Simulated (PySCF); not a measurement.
## Rn⁺ (radon, charge +1) across methods

[Xe] 4f14 5d10 6s1 6p6, 2S determinant (an excited configuration). Calculation: PySCF 2.14, in aug-cc-pwCVTZ-DK3 with one added diffuse shell each of s, d, f type (12s10p9d6f1g, 138 functions); scalar relativity by spin-free X2C-1e.

```
method   E (hartree)  mean ε 6s α (eV)  mean ε 6p α (eV)  mean ε 6p β (eV)  Σ⟨r²⟩ (bohr²)   ⟨S²⟩
  PBE0     -23558.62           -34.286           -18.374           -17.309          66.09  0.753
   UHF  -23552.15311           -40.380           -21.652           -18.879          67.10  0.765
   PBE     -23559.04           -31.905           -16.970           -16.377          66.07  0.751
r2SCAN     -23558.80           -32.862           -17.445           -16.575          66.05  0.754
   LDA     -23545.00           -32.165           -17.127           -16.614          65.95  0.751
```

Spin-orbit coupling, which splits the p, d and f shells strongly at this Z, is absent.
